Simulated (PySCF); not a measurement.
Al(H)(F)2(AsH3) (AlAsF2H4), SMILES [AsH3].[AlH]([F])[F] (of its parts, which are bonded in the computed structure), neutral, multiplicity 1.

Coordinates come from a B3LYP-D3(BJ)/def2-SVP optimisation. The structure was generated by enumeration; whether it is a known compound was not checked.

These are PBE/def2-TZVP in PySCF values and carry that method's errors.

Symmetry labels are those of the subgroup Cs that the program uses (full group Cs).

Computed valence orbital energies around the gap with their symmetry:
```json
[
 {"orbital": "HOMO−7", "symmetry": "A'", "energy (eV)": "-10.48"},
 {"orbital": "HOMO−6", "symmetry": "A\"", "energy (eV)": "-9.78"},
 {"orbital": "HOMO−5", "symmetry": "A'", "energy (eV)": "-9.54"},
 {"orbital": "HOMO−4", "symmetry": "A'", "energy (eV)": "-9.26"},
 {"orbital": "HOMO−3", "symmetry": "A\"", "energy (eV)": "-8.81"},
 {"orbital": "HOMO−2", "symmetry": "A\"", "energy (eV)": "-8.57"},
 {"orbital": "HOMO−1", "symmetry": "A'", "energy (eV)": "-8.31"},
 {"orbital": "HOMO", "symmetry": "A'", "energy (eV)": "-7.33"},
 {"orbital": "LUMO", "symmetry": "A'", "energy (eV)": "-1.44"},
 {"orbital": "LUMO+1", "symmetry": "A\"", "energy (eV)": "-1.32"},
 {"orbital": "LUMO+2", "symmetry": "A'", "energy (eV)": "-1.08"},
 {"orbital": "LUMO+3", "symmetry": "A'", "energy (eV)": "0.13"}
]
```
